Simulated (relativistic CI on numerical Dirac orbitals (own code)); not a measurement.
Sm5+: computed level list

Method of calculation: Dirac-Coulomb-Breit CI, KLI orbitals optimised for each configuration, model QED (radiative potential, 1s self-energy scaled to tabulated hydrogen-like ionisation energies), valence Slater integrals scaled by 0.85, P86 correlation energy added to each configuration (own radial code, finite nucleus).

Configurations in the expansion (outside the closed core [Kr] 4d10): 4f3.5s2.5p6, 4f4.5s2.5p5, 4f3.5s2.5p5.5d, 4f2.5s2.5p6.5d, 4f3.5s.5p6.5d, 4f2.5s2.5p6.6s, 4f4.5s.5p6, 4f2.5s2.5p6.6p, 4f2.5s2.5p6.6d, 4f2.5s2.5p6.5f, 4f.5s2.5p6.5d2, 4f.5s2.5p5.5d3, 5s2.5p6.5d3, 4f.5s.5p6.5d3, 5s2.5p6.5d2.6s, 4f.5s2.5p6.6p2, 4f.5s2.5p5.5d.6p2, 5s2.5p6.5d.6p2, 4f.5s.5p6.5d.6p2, 5s2.5p6.6s.6p2, 4f.5s2.5p6.6s2, 4f.5s2.5p5.5d.6s2, 5s2.5p6.5d.6s2, 4f.5s.5p6.5d.6s2. Double excitations out of closed p, d and f shells are left out; levels of such configurations are missing from the list, as are those of other unlisted configurations, and high levels can miss mixing partners.

The lowest level is 4f3.5s2.5p6 4I°_9/2, with 95 % of that term; Hund's rules for 4f3.5s2.5p6 give 4I° with J = 9/2, in agreement.

| No. | Configuration | Term | J | E (cm⁻¹) | % | Next component (%) | Landé g | jj configuration (%) |
| --- | --- | --- | --- | --- | --- | --- | --- | --- |
| 1 | 4f3.5s2.5p6 | 4I° | 9/2 | 0.0 | 95 | 4 2H° | 0.734 | 4f5/2^3 (64) |
| 2 | 4f3.5s2.5p6 | 4I° | 11/2 | 2967.0 | 98 | 1 2H° | 0.966 | 4f5/2^2 4f7/2 (88) |
| 3 | 4f3.5s2.5p6 | 4I° | 13/2 | 6038.9 | 99 | 1 2K° | 1.106 | 4f5/2 4f7/2^2 (79) |
| 4 | 4f3.5s2.5p6 | 4I° | 15/2 | 9152.0 | 98 | 2 2K° | 1.197 | 4f7/2^3 (48) |
| 5 | 4f3.5s2.5p6 | 4F° | 3/2 | 16018.4 | 91 | 7 2D° | 0.440 | 4f5/2^3 (46) |
| 6 | 4f3.5s2.5p6 | 2H° | 9/2 | 16425.7 | 66 | 21 2G° | 0.981 | 4f5/2^2 4f7/2 (51) |
| 7 | 4f3.5s2.5p6 | 4F° | 5/2 | 17700.4 | 96 | 3 2D° | 1.032 | 4f5/2^2 4f7/2 (72) |
| 8 | 4f3.5s2.5p6 | 4F° | 7/2 | 19011.3 | 85 | 14 2G° | 1.187 | 4f5/2^2 4f7/2 (64) |
| 9 | 4f3.5s2.5p6 | 4S° | 3/2 | 19178.8 | 91 | 7 2P° | 1.933 | 4f5/2^2 4f7/2 (59) |
| 10 | 4f3.5s2.5p6 | 4F° | 9/2 | 20830.5 | 75 | 18 2H° | 1.240 | 4f5/2 4f7/2^2 (83) |
| 11 | 4f3.5s2.5p6 | 2H° | 11/2 | 21474.2 | 93 | 5 4G° | 1.096 | 4f5/2 4f7/2^2 (69) |
| 12 | 4f3.5s2.5p6 | 2G° | 7/2 | 23413.8 | 66 | 21 4G° | 0.953 | 4f5/2^2 4f7/2 (57) |
| 13 | 4f3.5s2.5p6 | 4G° | 5/2 | 24101.9 | 97 | 2 2F° | 0.575 | 4f5/2^2 4f7/2 (41) |
| 14 | 4f3.5s2.5p6 | 2K° | 13/2 | 25328.6 | 98 | 1 2I° | 0.935 | 4f5/2^2 4f7/2 (67) |
| 15 | 4f3.5s2.5p6 | 4G° | 7/2 | 26643.8 | 77 | 20 2G° | 0.969 | 4f5/2^2 4f7/2 (50) |
| 16 | 4f3.5s2.5p6 | 4G° | 9/2 | 27378.6 | 55 | 26 2G° | 1.144 | 4f5/2 4f7/2^2 (54) |
| 17 | 4f3.5s2.5p6 | 2K° | 15/2 | 28379.0 | 92 | 6 2L° | 1.061 | 4f5/2^2 4f7/2 (49) |
| 18 | 4f3.5s2.5p6 | 2D° | 3/2 | 28924.2 | 46 | 40 2P° | 1.071 | 4f5/2 4f7/2^2 (57) |
| 19 | 4f3.5s2.5p6 | 2G° | 9/2 | 29381.1 | 46 | 41 4G° | 1.146 | 4f7/2^3 (59) |
| 20 | 4f3.5s2.5p6 | 4G° | 11/2 | 30623.3 | 92 | 7 2H° | 1.258 | 4f5/2 4f7/2^2 (43) |
| 21 | 4f3.5s2.5p6 | 2P° | 1/2 | 31658.9 | 93 | 6 4D° | 0.622 | 4f5/2^2 4f7/2 (53) |
| 22 | 4f3.5s2.5p6 | 2D° | 5/2 | 32372.0 | 96 | 3 4F° | 1.194 | 4f5/2 4f7/2^2 (71) |
| 23 | 4f3.5s2.5p6 | 2P° | 3/2 | 36494.5 | 48 | 46 2D° | 1.081 | 4f7/2^3 (75) |
| 24 | 4f3.5s2.5p6 | 2I° | 11/2 | 39009.6 | 84 | 14 2H° | 0.949 | 4f5/2^2 4f7/2 (71) |
| 25 | 4f3.5s2.5p6 | 4D° | 3/2 | 39297.0 | 74 | 23 2D° | 1.111 | 4f5/2^2 4f7/2 (74) |
| 26 | 4f3.5s2.5p6 | 4D° | 5/2 | 39620.2 | 74 | 22 2D° | 1.316 | 4f5/2^2 4f7/2 (64) |
| 27 | 4f3.5s2.5p6 | 2L° | 15/2 | 40087.1 | 93 | 6 2K° | 0.947 | 4f5/2 4f7/2^2 (44) |
| 28 | 4f3.5s2.5p6 | 4D° | 1/2 | 40445.3 | 92 | 6 2P° | 0.039 | 4f5/2 4f7/2^2 (53) |
| 29 | 4f3.5s2.5p6 | 2I° | 13/2 | 41074.8 | 98 | 1 2K° | 1.074 | 4f5/2 4f7/2^2 (87) |
| 30 | 4f3.5s2.5p6 | 2L° | 17/2 | 42283.1 | 99 | 1 4f4.5s2.5p5 2L° | 1.058 | 4f5/2 4f7/2^2 (99) |

Energies count from the lowest computed level; ° marks odd parity. Filled j subshells are mostly left out of the jj labels.

The mean weight of the leading LS term, summed over parents, in these 30 levels is 84 %, and that of the leading jj configuration (from the same eigenvectors) 63 %, so LS coupling describes them better.

At this charge configurations can still be misplaced by up to about 7 % of their energy. Levels and lines within the n = 5 or 6 shells can be off by up to 10 % or somewhat more, and those that change n by about 2 %, since core polarisation is missing. Levels that differ in their count of f electrons can be misplaced by several ten thousand cm⁻¹, since the correlation energy of f electrons is missing or only estimated; rates across such gaps can be off by orders of magnitude.

Landé's interval rule says that E(J) − E(J−1) = AJ with one A. For the ground term the intervals give A = 539.4, 472.6, 415.1 cm⁻¹ for J = 11/2, 13/2, 15/2; the multiplet is regular.

LS names give the leading component of a level, which can be under half, so a name can repeat, a term be missing and a line seem to break the LS rules.

The calculation behind this took 9.6 s (wall time) on one thread of Intel Xeon Platinum 8559C (Emerald Rapids). The host was shared with other jobs.
